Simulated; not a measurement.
Which isomer of C3H5Na gives these data?

These gas-phase data were calculated for one isomer of C3H5Na at PBE0-D3(BJ)/def2-SVP (harmonic, unscaled wavenumbers; equilibrium rotational constants with average atomic masses):

```
rotational constants            : 12.03, 3.506, 2.762 GHz
all wavenumbers above 1500 cm⁻¹ : 3092, 3091, 3076, 3020, 3003, 1657
```

Candidates:

(1) `C/C=[CH]/[Na]`, a singlet
(2) `C/C=[CH]\[Na]`, a singlet

Problem. Which candidate do the data belong to? Where the bands don't settle it, estimate the moments of inertia from typical bond lengths.

Solution. Candidate (2). The rotational constants decide: (1) would give 39.21, 2.256, 2.162 GHz.

The same quantities for all candidates:

```
     rotational constants (GHz)         wavenumbers above 1500 cm⁻¹  E above the lowest, PBE0-D3(BJ)/def2-SVP (kcal/mol)
(1)         39.21, 2.256, 2.162  3135, 3087, 3046, 3022, 3017, 1651                                                  1.0
(2)         12.03, 3.506, 2.762  3092, 3091, 3076, 3020, 3003, 1657                                                  0.0
```

Harmonic stretches to hydrogen usually lie a few per cent above observed fundamentals. Programs: an electronic-structure code.

Timing: 4 timed runs behind this (inputs of 9 atoms) needed 8.4 to 64 s of wall time each, on 2 threads of Arm Neoverse V1. Launch command: `dft run input.yaml --threads 2 --pin off --max-ram 4350MiB --events-out events.jsonl --progress --plain --runs-dir runs`. The hosts were shared with other jobs. The program was a development build.
